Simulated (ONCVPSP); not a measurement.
## Bk: variants of one ONCV potential

Base potential:

- Element: berkelium (Bk)
- Generator: ONCVPSP 4.0.1
- Type: optimised norm-conserving Vanderbilt (ONCV)
- Functional: PBE
- Relativity: scalar-relativistic
- Frozen core: [Xe] 4f14 5d10
- Valence charge: 19
- Reference configuration: 5f9 6s2 6p6 7s1 7p1
- Partial waves: 6s+7s: rc 2.55 bohr, ncon 3, nbas 7, qcut 4.9 1/bohr, 3 projectors, debl 2.6 Ha; 6p+7p: rc 2.80 bohr, ncon 4, nbas 7, qcut 6.3 1/bohr, 2 projectors; d scattering state at 0.06 Ha: rc 2.15 bohr, ncon 3, nbas 8, qcut 4 1/bohr, 1 projector; 5f: rc 1.45 bohr, ncon 4, nbas 9, qcut 13.1 1/bohr, 2 projectors, debl 2.5 Ha
- Local potential: polynomial inside 1.40 bohr (lpopt 5, dvloc0 0 Ha)
- Core correction: Teter function, fcfact 5.75, rcfact 1.4

In the d channel the program set the typed energies aside and used 0.050 Ha.

All-electron outer shells of the reference configuration (PBE, scalar-relativistic, ld1.x):

```json
{"shell": "5d", "level (eV)": "-123.10", "outermost node (bohr)": "0.39", "outermost maximum (bohr)": "0.71"}
{"shell": "6s", "level (eV)": "-56.24", "outermost node (bohr)": "0.70", "outermost maximum (bohr)": "1.21"}
{"shell": "6p", "level (eV)": "-25.51", "outermost node (bohr)": "0.80", "outermost maximum (bohr)": "1.47"}
{"shell": "5f", "level (eV)": "-5.31", "outermost node (bohr)": "0.39", "outermost maximum (bohr)": "0.89"}
{"shell": "7s", "level (eV)": "-5.00", "outermost node (bohr)": "1.59", "outermost maximum (bohr)": "3.24"}
{"shell": "7p", "level (eV)": "-1.66", "outermost node (bohr)": "2.07", "outermost maximum (bohr)": "4.95"}
```

Cutoffs, loose and tight: the cutoffs (Ha) at which the residual kinetic energy of the hardest occupied pseudo-wave falls to 1 and 0.1 mHa per electron. They do not see the model core or the augmentation charge, which bear on the density cutoff. Test errors are all-electron minus pseudo excitation energies from the reference, over the configurations 5f9 6s2 6p6 7s2 7p0; 5f9 6s2 6p6 7s1 7p0; 5f9 6s2 6p6 7s0 7p0; 5f9 6s2 6p6 6d1 7s0 7p0. A dash means not determined; rows that change the core or the reference have their own tests.

```tsv
change	outcome	cutoff, loose	cutoff, tight	bound ghosts	GHOST(+) flags above zero	largest test error (meV)
base	generated, projector energies reset by the program	60 Ha	68 Ha	none	s, p	-10
core correction Teter function, fcfact 5.75, rcfact 0.96	generated, projector energies reset by the program	60 Ha	68 Ha	none	s, p	-9.7
core correction Teter function, fcfact 5.75, rcfact 1.04	generated, projector energies reset by the program	60 Ha	68 Ha	none	s, p	-9.7
core correction Teter function, fcfact 5.75, rcfact 1.24	generated, projector energies reset by the program	60 Ha	68 Ha	none	s, p	-9.8
core correction Teter function, fcfact 5.75, rcfact 1.34	generated, projector energies reset by the program	60 Ha	68 Ha	none	s, p	-10.0
core correction Teter function, fcfact 5.75, rcfact 1.46	generated, projector energies reset by the program	60 Ha	68 Ha	none	s, p	-11
core correction Teter function, fcfact 5.75, rcfact 1.54	generated, projector energies reset by the program	60 Ha	68 Ha	none	s, p	-12
core correction Teter function, fcfact 5.75, rcfact 1.66	generated, projector energies reset by the program	60 Ha	68 Ha	none	s, p	-14
core correction Teter function, fcfact 5.75, rcfact 1.9	generated, projector energies reset by the program	60 Ha	68 Ha	none	s, p	-41
core correction Teter function, fcfact 5.75, rcfact 2.06	generated, projector energies reset by the program	60 Ha	68 Ha	none	s, p	-83
```

Task: What comes out with this change to the base: core correction Teter function, fcfact 5.75, rcfact 1.78?

Result: outcome: generated, projector energies reset by the program; cutoff, loose: 60 Ha; cutoff, tight: 68 Ha; bound ghosts: none; GHOST(+) flags above zero: s, p; largest test error (meV): -23.

Reading the sweep of the rcfact (base included, trends over the rows without a ghost): The loose cutoff stays near 60 Ha. The median size of the test errors (rows with all tests solved) rises from 6.1 meV at 0.96 to 23.0 meV at 2.06.

Timing: 11 timed runs behind this took 5.9 to 7.2 s of wall time each (median 6.4 s), on one thread (processor not recorded).
